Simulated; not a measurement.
Reaction (ligand exchange at the Si–C bond): `CO[Si@H](O)C[Si@@H](Cl)OC` + NH₃ → `CO[SiH](N)O` + `CO[SiH](C)Cl`

Gas-phase electronic energies from the program, PBE0-D4/def2-TZVP geometries. CCSD(T)/CBS is the MP2 limit (def2-TZVPP, def2-QZVPP) plus CCSD(T) − MP2 in def2-TZVPP, frozen cores. This one scheme is used for every species. DFT in def2-TZVPP. One conformer a species, not always the lowest.

CCSD(T)/CBS gives -0.52 eV.

**Question.** Another level gave -0.51 eV. Which?
A. BLYP/def2-TZVPP
B. PBE-D4/def2-TZVPP
C. MP2/def2-TZVPP
D. LC-ωPBE/def2-TZVPP

**Answer.** C. MP2/def2-TZVPP -0.51, BLYP -0.63, LC-ωPBE -0.56, PBE-D4 -0.45 eV.

Largest T1 diagnostic among the species: 0.011.

The D4 term adds +0.11 eV with B3LYP and +0.07 eV with PBE0; it sums over pairs of atoms, weighted by their polarisabilities, and B3LYP, whose exchange is more repulsive, gets the larger term. In def2-TZVPP, CCSD(T) changes the Hartree–Fock value by +0.21 eV (the triples alone add +0.03 eV) and MP2 changes it by +0.21 eV.

B3LYP here is the variant with VWN-RPA as its local correlation; programs differ in this.

CCSD(T)/CBS has its own doubt, a few kJ/mol and more with outer-core shells, so smaller differences from it don't rank the levels.

Wall-clock times of runs on species here (4 to 20 atoms): PBE0-D4/def2-TZVPP single point (4 runs), 0.46 to 3 s each on 2 to 4 threads, plus one NVIDIA H100 GPU for one of the runs; PBE0-D4/def2-TZVP vibrational analysis (3 runs), 7.5 s to 2.9 min each on 2 to 4 threads. They ran on AMD EPYC 7R13 or Arm Neoverse V1 (where recorded). Some hosts and some GPUs were shared, and the program was a development build.
